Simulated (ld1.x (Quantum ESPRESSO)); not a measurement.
**Which change was made? (Po, TM)**

- Element: Po (Z = 84)
- Generator: ld1.x (Quantum ESPRESSO) 7.5
- Type: norm-conserving Troullier–Martins (Kleinman–Bylander form)
- Functional: LDA (PZ)
- Relativity: scalar-relativistic
- Frozen core: [Xe] 4f14 5d10
- Valence charge: 6
- Reference configuration: 6s1 6p5
- Partial waves: 6p (bound): rc 2.05 bohr; 6s (bound): rc 1.50 bohr
- Local potential: the s channel
- Core correction: a·sin(br)/r model core inside 1.00 bohr

Cutoffs, loose and tight: the cutoffs (Ry, on a coarse ladder) from which the occupation-weighted sum of valence levels, in a spherical-Bessel basis at the reference potential, stays within 10 and 1 mRy of its value at 400 Ry. They do not see the model core or the augmentation charge, which bear on the density cutoff. Test errors are all-electron minus pseudo excitation energies from the reference, over the configurations 6s2 6p4; 6s2 6p3; 6s2 6p2; 6s1 6p4; 6s2 6p0; 6s2 6p4.3; 6s0 6p6 (two spin-polarised tests are not counted in the largest error); variants that change the core or the reference have their own tests.

The base gives: outcome: generated; cutoff, loose: 45 Ry; cutoff, tight: 110 Ry; bound ghosts: none; largest test error (meV): -274.

Q: After one change the result is: outcome: generated; cutoff, loose: 110 Ry; cutoff, tight: 200 Ry; bound ghosts: p; largest test error (meV): -305. Which change was it?
A. wave 6s (bound): rc 1.50 bohr becomes 6s (bound): rc 2.10 bohr
B. reference 6s2 6p2
C. all radii but the core radius scaled by about 0.89 (s 1.34, p 1.82 bohr)
D. local potential all-electron potential smoothed inside 1.15 bohr (lloc = -1)

A: C. The others give: reference 6s2 6p2 → outcome: generated; cutoff, loose: 60 Ry; cutoff, tight: 140 Ry; bound ghosts: d; largest test error (meV): -171 | wave 6s (bound): rc 1.50 bohr becomes 6s (bound): rc 2.10 bohr → outcome: generated; cutoff, loose: 25 Ry; cutoff, tight: 45 Ry; bound ghosts: none; largest test error (meV): -270 | local potential all-electron potential smoothed inside 1.15 bohr (lloc = -1) → outcome: generated; cutoff, loose: 35 Ry; cutoff, tight: 110 Ry; bound ghosts: s, p, d; largest test error (meV): -271.

Cost: 5 timed runs behind this needed 1.5 to 2.1 s of wall time each (median 1.6 s), on one thread (processor not recorded).
